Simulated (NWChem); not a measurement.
|  | SMILES | formula | geometry optimised at |
|---|---|---|---|
| A | C[S][Be][Cl] | CH3BeClS | PBE0/def2-SVP |
| B | [Be]([Br])[S]C | CH3BeBrS | PBE0/def2-SVP |
| C | [Br][BeH] | BeHBr | PBE0/def2-SVP |
| D | [MgH][Br] | MgHBr | PBE0/def2-SVP |

### Question
Rank by static isotropic polarisability, lowest first, as NWChem gives it at CAM-B3LYP/def2-SVPD. Flexible species stand in one conformer each, which need not be the lowest.

### Answer
C (37.9 bohr³), D (49.8 bohr³), A (62.2 bohr³), B (70.5 bohr³)
